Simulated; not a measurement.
Calculated with an electronic-structure code (gas phase, PBE0-D4/def2-TZVP geometries, no zero-point term in ΔE). CCSD(T)/CBS is the MP2 limit (def2-TZVPP, def2-QZVPP) plus CCSD(T) − MP2 in def2-TZVPP, frozen cores. Double bonds are as drawn, so ΔE can hold a change between cis and trans. Functionals use def2-TZVPP. One conformer a species, not always the lowest.

Consider the isomerisation: `O/C([SiH3])=C/S` → `[SiH3]O/C=C\S`.

```json
{"species": "`O/C([SiH3])=C/S`", "PBE energy (Eh)": "-842.27331"}
{"species": "`[SiH3]O/C=C\\S`", "PBE energy (Eh)": "-842.30486"}
```

(1) Work out ΔE.

Largest T1 diagnostic among the species: 0.013.

Answers

(1) ΔE = (-842.30486) − (-842.27331) = -0.03155 Eh = -82.8 kJ/mol. CCSD(T)/CBS gives -94.9 kJ/mol.

The D4 term adds +4.0 kJ/mol with B3LYP and +2.0 kJ/mol with PBE0; it sums over pairs of atoms, weighted by their polarisabilities, and B3LYP, whose exchange is more repulsive, gets the larger term. From PBE to PBE0 (25 % exact exchange), in def2-TZVPP and without D4, ΔE moves by −4.3 kJ/mol. In def2-TZVPP, CCSD(T) changes the Hartree–Fock value by +19.1 kJ/mol (the triples alone add +3.4 kJ/mol) and MP2 changes it by +17.3 kJ/mol.

B3LYP here is the variant with VWN-RPA as its local correlation; programs differ in this.

Wall-clock times of runs on species here (11 atoms): PBE0-D4/def2-TZVPP single point (2 runs), 3.5 to 3.7 s each; MP2/def2-QZVPP single point (2 runs), 25 s each; CCSD(T)/def2-TZVPP single point (2 runs), 2.7 to 3 min each; PBE0-D4/def2-TZVP vibrational analysis, 2.8 min. They ran on 4 threads of Arm Neoverse V1. The hosts were shared, so the times are rough. The program was a development build.
